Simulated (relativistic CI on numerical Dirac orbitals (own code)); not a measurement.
Computed by Dirac-Coulomb-Breit CI, KLI orbitals optimised for each configuration, QED by a radiative potential, unscaled Slater integrals (own radial code, finite nucleus).

The strongest absorption lines from the ground level of an ion, among the configurations computed and to levels below about 13600 eV (vacuum wavelength in nm, gf): 0.09167 (0.022), 0.09339 (0.031), 0.10403 (0.041), 0.10800 (0.071), 0.13874 (0.096), 0.15383 (0.27), 0.50969 (1), 4.3624 (0.052).

Question: Which ion is it?
A. Ac LXXIX
B. Nh CIII
C. Db XCVII
D. Db XCV

Answer: D. Db XCV has 11 electrons and the ground level 3s 2S_1/2; the strongest line goes to 3p 2P°_3/2. The pattern of lines fixes the number of electrons, and along that sequence the line energies rise steadily with the charge (about as its square where n changes within one kind of shell, about linearly where n is kept but much faster in heavy ions where fine structure, which grows about as Z⁴, sets the gap, and irregularly where shells cross), which fixes Z. Configurations outside the model, such as inner-shell arrays, can give stronger lines. At this charge energies of transitions that change n are usually good to better than 1 %, and those within a shell (Δn = 0) to a few per cent.

Time and hardware: the run behind this took 1.6 s of wall time on one thread (processor not recorded).
